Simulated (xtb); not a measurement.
xtb input (GFN2-xTB):

```bash
xtb mol.xyz --gfn 2 --sp --chrg -1 --uhf 1
```
mol.xyz:
```
2

Rb    -0.00000000    -0.00000000    -0.90239267
Cl     0.00000000     0.00000000     1.96403109
```

End of the output:

```
         :::::::::::::::::::::::::::::::::::::::::::::::::::::
         ::                     SUMMARY                     ::
         :::::::::::::::::::::::::::::::::::::::::::::::::::::
         :: total energy              -4.955323470118 Eh    ::
         :: gradient norm              0.010009286029 Eh/a0 ::
         :: HOMO-LUMO gap              2.714768058309 eV    ::
         ::.................................................::
         :: SCC energy                -4.956200079970 Eh    ::
         :: -> isotropic ES            0.154977154724 Eh    ::
         :: -> anisotropic ES         -0.016641152141 Eh    ::
         :: -> anisotropic XC         -0.003338167009 Eh    ::
         :: -> dispersion             -0.000628353498 Eh    ::
         :: repulsion energy           0.000876609853 Eh    ::
         :: add. restraining           0.000000000000 Eh    ::
         :: total charge              -1.000000000000 e     ::
         :::::::::::::::::::::::::::::::::::::::::::::::::::::

           -------------------------------------------------
          |                Property Printout                |
           -------------------------------------------------

    * Orbital Energies and Occupations

         #    Occupation            Energy/Eh            Energy/eV
      -------------------------------------------------------------
         1        2.0000           -0.7925510             -21.5664
         2        2.0000           -0.1884159              -5.1271
         3        2.0000           -0.1884159              -5.1271
         4        2.0000           -0.1883539              -5.1254
         5        1.0000            0.0166131               0.4521 (HOMO)
         6                          0.1163790               3.1668 (LUMO)
         7                          0.1163790               3.1668
         8                          0.3301765               8.9846
         9                          0.3301765               8.9846
        10                          0.3307029               8.9989
        11                          0.3307029               8.9989
        12                          0.3307423               9.0000
        13                          0.4113451              11.1933
      -------------------------------------------------------------
                  HL-Gap            0.0997659 Eh            2.7148 eV
             Fermi-level           -0.0096872 Eh           -0.2636 eV

     #   Z          covCN         q      C6AA      α(0)
     1  37 Rb       0.673    -0.070   512.956    79.262
     2  17 Cl       0.673    -0.930   132.111    17.578

 Mol. C6AA /au·bohr⁶  :       1075.261740
Note: The following floating-point exceptions are signalling: IEEE_UNDERFLOW_FLAG IEEE_DENORMAL
normal termination of xtb
 Mol. C8AA /au·bohr⁸  :     191982.988864
 Mol. α(0) /au        :         96.839383

Wiberg/Mayer (AO) data.
largest (>0.10) Wiberg bond orders for each atom

 ---------------------------------------------------------------------------
     #   Z sym  total        # sym  WBO       # sym  WBO       # sym  WBO
 ---------------------------------------------------------------------------
     1  37 Rb   0.139 --     2 Cl   0.139
     2  17 Cl   0.139 --     1 Rb   0.139
 ---------------------------------------------------------------------------

molecular dipole:
                 x           y           z       tot (Debye)
 q only:        0.000       0.000      -3.332
   full:        0.000       0.000      -1.128       2.867
molecular quadrupole (traceless):
                xx          xy          yy          xz          yz          zz
 q only:        6.507       0.000       6.507       0.000       0.000     -13.013
  q+dip:        9.086       0.000       9.086      -0.000       0.000     -18.172
   full:       10.389       0.000      10.389      -0.000       0.000     -20.778

           -------------------------------------------------
          | TOTAL ENERGY               -4.955323470118 Eh   |
          | GRADIENT NORM               0.010009286029 Eh/α |
          | HOMO-LUMO GAP               2.714768058309 eV   |
           -------------------------------------------------

------------------------------------------------------------------------
------------------------------------------------------------------------
 total:
 SCF:
```
